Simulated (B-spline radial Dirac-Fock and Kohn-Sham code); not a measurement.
**Ionisation of each subshell: Es⁸⁵⁺**

System: einsteinium as Es⁸⁵⁺ in the configuration [Ne] 3s2 3p2; nuclear rms radius 5.8505 fm (A = 252).

The run's input, task.json:

```json
{"items": [{
  "Z": 99,
  "q": 85,
  "cfg": [[1, 0, 2], [2, 0, 2], [2, 1, 6], [3, 0, 2], [3, 1, 2]],
  "A": 252,
  "rrms": 5.8505,
  "do": ["binding"]
}]}
```

Launch: `python xray_run.py task.json out`

Level of theory: ΔSCF Dirac-Fock with Breit, self-energy and vacuum polarisation, finite nucleus, configuration average; a radial B-spline solver. No correlation. Energies are counted from the vacuum level.

All terms are in eV, carry their sign (relaxation lowers the binding energy) and add up to the binding energy; ⟨r⟩ is the mean radius of the orbital in the initial state.

```
subshell  −ε (Koopmans)  relaxation    Breit  self-energy  vacuum polarisation  binding energy  ⟨r⟩ (bohr)
       K       148146.1      -37.38  -607.36      -464.96               129.97        147166.4       0.012
      L1        35258.8       -6.46   -76.41       -82.35                22.42         35116.0       0.050
      L2        34433.5      -10.15  -127.37       -11.34                 3.58         34288.2       0.040
      L3        28748.1       -6.18   -59.91        -8.57                -0.52         28672.9       0.051
      M1        14141.3       -0.63   -19.44       -22.23                 6.07         14105.1       0.123
    M2,3        12834.1       -0.62   -20.11        -3.41                 0.29         12810.3       0.131
```

For the deepest level, K (1s), the Breit terms make up -0.413 % of the binding energy, QED -0.228 % and orbital relaxation -0.025 %.

Going to the tabulated ground configuration of the next ion removes an electron from M2,3 (3p), computed at 12810.3 eV. NIST lists 13810 ± 220 eV as the ionisation energy of this species (theoretical), +999.74 eV from the computed value. Where a p, d or f shell is open in either ion the computed value averages over both j values and all terms, while the table refers to the lowest levels; that difference holds spin-orbit splitting (largest in heavy or highly charged ions), term energies where several electrons share open shells, and correlation, and it can reach 10 % or more.
